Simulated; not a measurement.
**A rate constant, worked out**

An elementary step of CH$_{6}$BFO, closed shell (CH₄O ([CH3][OH]) + BH₂F ([BH2][F]) → CH₅BO ([BH2][O][CH3]) + HF; B–F, H–O broken or loosened, B–O, F–H formed or tightened). The start structure is the complex of the reactants, bound by 0.60 eV, and the electronic barrier above it is 1.058 eV by CCSD(T) at an estimated basis limit (MP2 extrapolated from triple and quadruple zeta, plus CCSD(T) − MP2 in triple zeta). Program: an electronic-structure code. Basis: def2-TZVPP and def2-QZVPP. Cores are frozen in the correlated methods. Extrapolation: Hartree–Fock as exp(−7.88 √X), correlation as X^−2.97. Harmonic wavenumbers at PBE0-D4/def2-TZVP, in cm⁻¹:

Start: 105, 155, 241, 403, 489, 654, 902, 1004, 1027, 1049, 1136, 1173, 1186, 1247, 1373, 1463, 1482, 1504, 2486, 2542, 3078, 3170, 3192, 3821.

Saddle: 790i, 119, 158, 346, 558, 728, 799, 923, 959, 1083, 1149, 1171, 1212, 1226, 1255, 1484, 1493, 1501, 2071, 2578, 2678, 3047, 3128, 3150.

Task: Work out the transition-state-theory rate constant at 500 K from these numbers alone (harmonic vibrations; rotation, path degeneracy and anharmonicity left out), and the Wigner tunnelling factor. Use 1 cm⁻¹ = 1.2398 × 10⁻⁴ eV and k_B = 8.617 × 10⁻⁵ eV/K.

Result: Zero-point energies, half the sums: start 34882/2 cm⁻¹ = 2.1624 eV; saddle, real modes only, 32816/2 cm⁻¹ = 2.0343 eV.
Barrier with zero-point energy: 1.058 + 2.0343 − 2.1624 = 0.9299 eV.
k_BT = 0.04309 eV, so the barrier is 21.58 k_BT.
Vibrational partition functions from the zero-point level, ln q = −Σ ln(1 − exp(−hν/k_BT)): start 4.319, saddle 3.557.
k = (k_BT/h) exp(ln q‡ − ln q) exp(−E0/k_BT), with log₁₀(k_BT/h in s⁻¹) = 13.02: log₁₀ k = 13.02 + (-0.762 − 21.58)/2.3026 = 3.32, so k ≈ 2 × 10^(3) s⁻¹.
Wigner factor: 1 + (hν‡/k_BT)²/24 = 1 + (2.27)²/24 = 1.22. A change of 1 kcal/mol (0.043 eV) in the barrier would change k by a factor of 2.7 at this temperature.

No T1 diagnostic of these runs exceeds 0.013.

The step is the kind of ligand exchange by which a precursor binds to a hydroxyl group, or is hydrolysed, in atomic layer deposition of oxides.

Labels in which every atom is bracketed show which atoms are joined, not bond orders.

For scale, one of the runs: CCSD(T)/def2-TZVPP, 208 basis functions, launched by `dft run in.yaml --threads 4 --pin off --events-out ev --progress --plain --max-ram 9574MiB`. The run took 44 s on 4 CPU threads of an AMD EPYC 7R43 (shared host), with 3.1 GiB of host memory at its peak.
